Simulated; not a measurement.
All-electron atom: Mc0.7+ in [Rn] 5f14 6d10 7s1.3 7p3 (fractional occupations, a model configuration).

Method: Dirac Kohn-Sham, PBEsol, spin-unpolarised, spherical densities, point nucleus; open shells fill j = l - 1/2 first; computed with a radial shooting solver on a logarithmic mesh with Libxc functionals.

Energy parts (eV):
total: -1393518.55
kinetic: 2130573.62
electron-nucleus: -3993171.11
Hartree: 489105.63
exchange-correlation: -20026.69

Orbitals (lengths in bohr, moments of r in powers of bohr):
1s1/2: occ. 2; eigenvalue (eV) -208139.8; <r^4> 5.052e-08
2s1/2: occ. 2; eigenvalue (eV) -42908.77; <r^4> 5.938e-06
2p1/2: occ. 2; eigenvalue (eV) -41549.02; <r^4> 3.093e-06
2p3/2: occ. 4; eigenvalue (eV) -28796.40; <r^4> 0.00001040
3s1/2: occ. 2; eigenvalue (eV) -11564.25; <r^4> 0.0002176
3p1/2: occ. 2; eigenvalue (eV) -10973.62; <r^4> 0.0001765
3p3/2: occ. 4; eigenvalue (eV) -7871.373; <r^4> 0.0004221
3d3/2: occ. 4; eigenvalue (eV) -7074.045; <r^4> 0.0002522
3d5/2: occ. 6; eigenvalue (eV) -6568.794; <r^4> 0.0003117
4s1/2: occ. 2; eigenvalue (eV) -3354.479; <r^4> 0.004091
4p1/2: occ. 2; eigenvalue (eV) -3077.987; <r^4> 0.003961
4p3/2: occ. 4; eigenvalue (eV) -2185.922; <r^4> 0.008340
4d3/2: occ. 4; eigenvalue (eV) -1795.797; <r^4> 0.007811
4d5/2: occ. 6; eigenvalue (eV) -1657.836; <r^4> 0.009274
4f5/2: occ. 6; eigenvalue (eV) -1146.807; <r^4> 0.007417
4f7/2: occ. 8; eigenvalue (eV) -1105.855; <r^4> 0.008030
5s1/2: occ. 2; eigenvalue (eV) -901.7399; <r^4> 0.05811
5p1/2: occ. 2; eigenvalue (eV) -779.5502; <r^4> 0.06354
5p3/2: occ. 4; eigenvalue (eV) -518.7410; <r^4> 0.1318
5d3/2: occ. 4; eigenvalue (eV) -352.5661; <r^4> 0.1698
5d5/2: occ. 6; eigenvalue (eV) -316.8213; <r^4> 0.2029
6s1/2: occ. 2; eigenvalue (eV) -182.1426; <r^4> 0.9395
6p1/2: occ. 2; eigenvalue (eV) -137.1514; <r^4> 1.230
5f5/2: occ. 6; eigenvalue (eV) -119.0566; <r^4> 0.3898
5f7/2: occ. 8; eigenvalue (eV) -111.1294; <r^4> 0.4291
6p3/2: occ. 4; eigenvalue (eV) -78.9813; <r^4> 3.004
6d3/2: occ. 4; eigenvalue (eV) -29.1243; <r^4> 8.375
6d5/2: occ. 6; eigenvalue (eV) -24.1719; <r^4> 11.27
7s1/2: occ. 1.3; eigenvalue (eV) -23.3183; <r^4> 31.78
7p1/2: occ. 2; eigenvalue (eV) -13.1759; <r^4> 70.47
7p3/2: occ. 1; eigenvalue (eV) -7.2916; <r^4> 252.8

The highest occupied level is 7p3/2 at -7.292 eV. Summed over all electrons, <r^2> = 81.42 bohr^2, which gives a Langevin (diamagnetic) susceptibility term of -64.5 x 10^-6 cm^3/mol. The density falls to 0.001 e/bohr^3 at r = 4.48 bohr.

Time and hardware: the run behind this took 0.36 s of wall time on one thread of Intel Xeon Platinum 8259CL. The host was shared with other jobs, which can slow a run.
